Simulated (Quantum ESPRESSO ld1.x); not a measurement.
Input (ld1.x (Quantum ESPRESSO 7.5)):

```
 &input
    atom='Pu',
    iswitch=1,
    rel=1,
    lsd=1,
    dft='SLA-VWN',
    config='[Rn] 5f6 7s1',
    verbosity='high',
    prefix='ld1',
    max_out_wfc=37,
    file_charge='ld1.rho',
 /
```

Command: `OMP_NUM_THREADS=1 ld1.x < ld1.in > ld1.out`

Standard output:

```
     Program LD1 v.7.5 starts

     --------------------------- All-electron run ----------------------------

     scalar relativistic calculation

     atomic number is 94.00
     dft =SLA-VWN   lsd =1 sic =0 latt =0  beta=0.20 tr2=1.0E-14
     Exchange-correlation= SLA-VWN
                           (   1   2   0   0   0   0   0)
     mesh =2145 r(mesh) = 100.35413 a.u. xmin = -8.00 dx = 0.00800
     1 Ry =  13.60569312 eV, c = 137.03599908

     n l     nl                  e(Ry)          e(Ha)          e(eV)
     1 0     1S 1( 1.00)   -8990.778749999   -4495.389374999-122325.7766092
     2 0     2S 1( 1.00)   -1695.258352994    -847.629176497 -23065.1649150
     2 1     2P 1( 3.00)   -1396.881511935    -698.440755967 -19005.5411806
     3 0     3S 1( 1.00)    -431.196188598    -215.598094299  -5866.7230179
     3 1     3P 1( 3.00)    -348.877239684    -174.438619842  -4746.7166607
     4 0     4S 1( 1.00)    -111.417303793     -55.708651897  -1515.9096440
     4 1     4P 1( 3.00)     -84.566219114     -42.283109557  -1150.5820258
     3 2     3D 1( 5.00)    -280.047961506    -140.023980753  -3810.2466240
     5 0     5S 1( 1.00)     -25.283426443     -12.641713221   -343.9985413
     5 1     5P 1( 3.00)     -16.884427445      -8.442213722   -229.7243384
     4 2     4D 1( 5.00)     -58.457748729     -29.228874364   -795.3581899
     6 0     6S 1( 1.00)      -4.155073886      -2.077536943    -56.5326602
     5 2     5D 1( 5.00)      -8.307128198      -4.153564099   -113.0242370
     4 3     4F 1( 7.00)     -31.063916515     -15.531958258   -422.6461153
     6 1     6P 1( 3.00)      -2.177076947      -1.088538473    -29.6206408
     5 3     5F 1( 6.00)      -0.683173212      -0.341586606     -9.2950451
     7 0     7S 1( 1.00)      -0.706633657      -0.353316829     -9.6142407
     1 0     1S 2( 1.00)   -8990.778251752   -4495.389125876-122325.7698302
     2 0     2S 2( 1.00)   -1695.255889121    -847.627944560 -23065.1313923
     2 1     2P 2( 3.00)   -1396.879277967    -698.439638984 -19005.5107859
     3 0     3S 2( 1.00)    -431.155417498    -215.577708749  -5866.1682988
     3 1     3P 2( 3.00)    -348.835040240    -174.417520120  -4746.1425080
     4 0     4S 2( 1.00)    -111.386447952     -55.693223976  -1515.4898289
     4 1     4P 2( 3.00)     -84.537653232     -42.268826616  -1150.1933672
     3 2     3D 2( 5.00)    -280.013904501    -140.006952251  -3809.7832548
     5 0     5S 2( 1.00)     -25.144064095     -12.572032047   -342.1024199
     5 1     5P 2( 3.00)     -16.706877527      -8.353438763   -227.3086487
     4 2     4D 2( 5.00)     -58.426478330     -29.213239165   -794.9327344
     6 0     6S 2( 1.00)      -3.932661210      -1.966330605    -53.5065816
     5 2     5D 2( 5.00)      -8.092242706      -4.046121353   -110.1005709
     4 3     4F 2( 7.00)     -31.020222298     -15.510111149   -422.0516252
     6 1     6P 2( 3.00)      -1.998541085      -0.999270542    -27.1915367
     5 3     5F 2( 0.00)      -0.466892832      -0.233446416     -6.3524006
     7 0     7S 2( 0.00)      -0.619196675      -0.309598337     -8.4245999

     final scf error:  6.4E-16 reached in  38 iterations

     Etot =  -59112.839584 Ry,  -29556.419792 Ha, -804271.155006 eV
     Total magnetization:    7.00 Bohr mag.

     Ekin =   70269.452258 Ry,   35134.726129 Ha,  956064.603337 eV
     Encl = -150337.926699 Ry,  -75168.963350 Ha,-2045451.695419 eV
     Eh   =   21908.658363 Ry,   10954.329181 Ha,  298082.482422 eV
     Exc  =    -953.023505 Ry,    -476.511752 Ha,  -12966.545345 eV

     normalization and overlap integrals

     s(1S/1S) =  1.000000  <r> =   0.0132  <r2> =    0.0002  r(max) =   0.0078
     s(1S/2S) = -0.057232
     s(1S/3S) = -0.024971
     s(1S/4S) = -0.012731
     s(1S/5S) = -0.006465
     s(1S/6S) = -0.002885
     s(1S/7S) = -0.000998
     s(2S/2S) =  1.000000  <r> =   0.0554  <r2> =    0.0037  r(max) =   0.0467
     s(2S/3S) = -0.016523
     s(2S/4S) = -0.008005
     s(2S/5S) = -0.004015
     s(2S/6S) = -0.001787
     s(2S/7S) = -0.000618
     s(2P/2P) =  1.000000  <r> =   0.0520  <r2> =    0.0033  r(max) =   0.0401
     s(2P/3P) = -0.012354
     s(2P/4P) = -0.005711
     s(2P/5P) = -0.002743
     s(2P/6P) = -0.001074
     s(3S/3S) =  1.000000  <r> =   0.1432  <r2> =    0.0235  r(max) =   0.1322
     s(3S/4S) = -0.005962
     s(3S/5S) = -0.002870
     s(3S/6S) = -0.001266
     s(3S/7S) = -0.000437
     s(3P/3P) =  1.000000  <r> =   0.1480  <r2> =    0.0254  r(max) =   0.1354
     s(3P/4P) = -0.004867
     s(3P/5P) = -0.002244
     s(3P/6P) = -0.000872
     s(4S/4S) =  1.000000  <r> =   0.3093  <r2> =    0.1079  r(max) =   0.2943
     s(4S/5S) = -0.002111
     s(4S/6S) = -0.000906
     s(4S/7S) = -0.000312
     s(4P/4P) =  1.000000  <r> =   0.3343  <r2> =    0.1269  r(max) =   0.3162
     s(4P/5P) = -0.001689
     s(4P/6P) = -0.000640
     s(3D/3D) =  1.000000  <r> =   0.1347  <r2> =    0.0212  r(max) =   0.1109
     s(3D/4D) = -0.003580
     s(3D/5D) = -0.001461
     s(5S/5S) =  1.000000  <r> =   0.6392  <r2> =    0.4566  r(max) =   0.6094
     s(5S/6S) = -0.000607
     s(5S/7S) = -0.000206
     s(5P/5P) =  1.000000  <r> =   0.7217  <r2> =    0.5846  r(max) =   0.6762
     s(5P/6P) = -0.000421
     s(4D/4D) =  1.000000  <r> =   0.3464  <r2> =    0.1380  r(max) =   0.3188
     s(4D/5D) = -0.001231
     s(6S/6S) =  1.000000  <r> =   1.4118  <r2> =    2.2282  r(max) =   1.2927
     s(6S/7S) = -0.000114
     s(5D/5D) =  1.000000  <r> =   0.8449  <r2> =    0.8109  r(max) =   0.7624
     s(4F/4F) =  1.000000  <r> =   0.3406  <r2> =    0.1355  r(max) =   0.2760
     s(4F/5F) = -0.000591
     s(6P/6P) =  1.000000  <r> =   1.7663  <r2> =    3.5180  r(max) =   1.5538
     s(5F/5F) =  1.000000  <r> =   1.3951  <r2> =    2.4582  r(max) =   0.9927
     s(7S/7S) =  1.000000  <r> =   3.6765  <r2> =   15.1080  r(max) =   3.2437
     s(1S/1S) =  1.000000  <r> =   0.0132  <r2> =    0.0002  r(max) =   0.0078
     s(1S/2S) = -0.057232
     s(1S/3S) = -0.024972
     s(1S/4S) = -0.012730
     s(1S/5S) = -0.006484
     s(1S/6S) = -0.002855
     s(1S/7S) = -0.000953
     s(2S/2S) =  1.000000  <r> =   0.0554  <r2> =    0.0037  r(max) =   0.0467
     s(2S/3S) = -0.016524
     s(2S/4S) = -0.008004
     s(2S/5S) = -0.004027
     s(2S/6S) = -0.001768
     s(2S/7S) = -0.000590
     s(2P/2P) =  1.000000  <r> =   0.0520  <r2> =    0.0033  r(max) =   0.0401
     s(2P/3P) = -0.012355
     s(2P/4P) = -0.005711
     s(2P/5P) = -0.002754
     s(2P/6P) = -0.001050
     s(3S/3S) =  1.000000  <r> =   0.1431  <r2> =    0.0235  r(max) =   0.1322
     s(3S/4S) = -0.005962
     s(3S/5S) = -0.002879
     s(3S/6S) = -0.001253
     s(3S/7S) = -0.000417
     s(3P/3P) =  1.000000  <r> =   0.1480  <r2> =    0.0254  r(max) =   0.1354
     s(3P/4P) = -0.004867
     s(3P/5P) = -0.002252
     s(3P/6P) = -0.000852
     s(4S/4S) =  1.000000  <r> =   0.3093  <r2> =    0.1079  r(max) =   0.2943
     s(4S/5S) = -0.002117
     s(4S/6S) = -0.000896
     s(4S/7S) = -0.000298
     s(4P/4P) =  1.000000  <r> =   0.3343  <r2> =    0.1268  r(max) =   0.3162
     s(4P/5P) = -0.001696
     s(4P/6P) = -0.000626
     s(3D/3D) =  1.000000  <r> =   0.1347  <r2> =    0.0212  r(max) =   0.1109
     s(3D/4D) = -0.003580
     s(3D/5D) = -0.001469
     s(5S/5S) =  1.000000  <r> =   0.6379  <r2> =    0.4548  r(max) =   0.6094
     s(5S/6S) = -0.000603
     s(5S/7S) = -0.000198
     s(5P/5P) =  1.000000  <r> =   0.7198  <r2> =    0.5816  r(max) =   0.6762
     s(5P/6P) = -0.000413
     s(4D/4D) =  1.000000  <r> =   0.3464  <r2> =    0.1379  r(max) =   0.3188
     s(4D/5D) = -0.001237
     s(6S/6S) =  1.000000  <r> =   1.4217  <r2> =    2.2611  r(max) =   1.2927
     s(6S/7S) = -0.000108
     s(5D/5D) =  1.000000  <r> =   0.8424  <r2> =    0.8066  r(max) =   0.7624
     s(4F/4F) =  1.000000  <r> =   0.3404  <r2> =    0.1354  r(max) =   0.2760
     s(4F/5F) = -0.000578
     s(6P/6P) =  1.000000  <r> =   1.7910  <r2> =    3.6208  r(max) =   1.5663
     s(5F/5F) =  1.000000  <r> =   1.4665  <r2> =    2.8074  r(max) =   0.9927
     s(7S/7S) =  1.000000  <r> =   3.8255  <r2> =   16.4330  r(max) =   3.3225

     ------------------------ End of All-electron run ------------------------
```

Run on one thread of a shared host, so times are rough (Intel(R) Xeon(R) Processor @ 2.60GHz): 1.1 s of CPU time, 1.4 s wall, 38 iterations on 2145 mesh points.
